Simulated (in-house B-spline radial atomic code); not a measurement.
Configurations of Po, with energies counted from [Xe] 4f14 5d10 6s2 6p4. Computed with a B-spline radial code for spherical atoms: Dirac-Hartree-Fock, average of configuration, Fermi nucleus of rms radius 5.5628 fm. Energies include first-order Breit, QED and recoil terms.

Occupations are held fixed; configurations that lie above the ionisation limit could autoionise.

```
                         configuration  E - E(ref) (eV)  highest orbital  its <r> (bohr)
            [Xe] 4f14 5d10 5f1 6s2 6p3            7.724            5f5/2           17.94
            [Xe] 4f14 5d10 6s1 6p4 8f1            20.75            8f5/2            67.3
            [Xe] 4f14 5d9 6s2 6p4 10s1           38.537           10s1/2           39.09
             [Xe] 4f14 5d9 6s2 6p4 7g1           38.783            7g7/2            63.5
            [Xe] 4f13 5d10 6s2 6p4 6d1           185.79            6d3/2           8.728
    [Kr] 4d9 4f14 5s2 5p6 5d10 6s2 6p5           481.72            6p3/2           2.756
[Kr] 4d9 4f14 5s2 5p6 5d10 6s2 6p4 7f1           491.13            7f5/2           47.87
[Kr] 4d9 4f14 5s2 5p6 5d10 6s2 6p4 6g1           491.13            6g7/2              44
```

**Question.** Order these further configurations by energy, lowest first.
A. [Xe] 4f13 5d10 6s2 6p4 10d1
B. [Kr] 4d9 4f14 5s2 5p6 5d10 6s2 6p4 8s1
C. [Xe] 4f14 5d9 6s2 6p4 7s1
D. [Xe] 4f14 5d10 6s1 6p4 6f1
E. [Xe] 4f14 5d9 6s2 6p5

**Answer.** D (20.483 eV), E (29.364 eV), C (35.798 eV), A (187.17 eV), B (490.07 eV).

**Question.** How far above the reference does [Xe] 4f13 5d10 6s2 6p4 9d1 lie?

**Answer.** 187.06 eV; its least bound orbital is 9d5/2 with <r> = 47.56 bohr.

**Question.** How far above the reference does [Xe] 4f14 5d10 6s1 6p4 10d1 lie?

**Answer.** 20.735 eV; its least bound orbital is 10d5/2 with <r> = 66.46 bohr.

**Question.** How far above the reference does [Xe] 4f14 5d10 6s2 6p3 10s1 lie?

**Answer.** 8.0587 eV; its least bound orbital is 10s1/2 with <r> = 39.59 bohr.

Timing: 17 timed runs behind this took 1.8 to 16 s of wall time each (median 12 s), on one thread (processor not recorded).
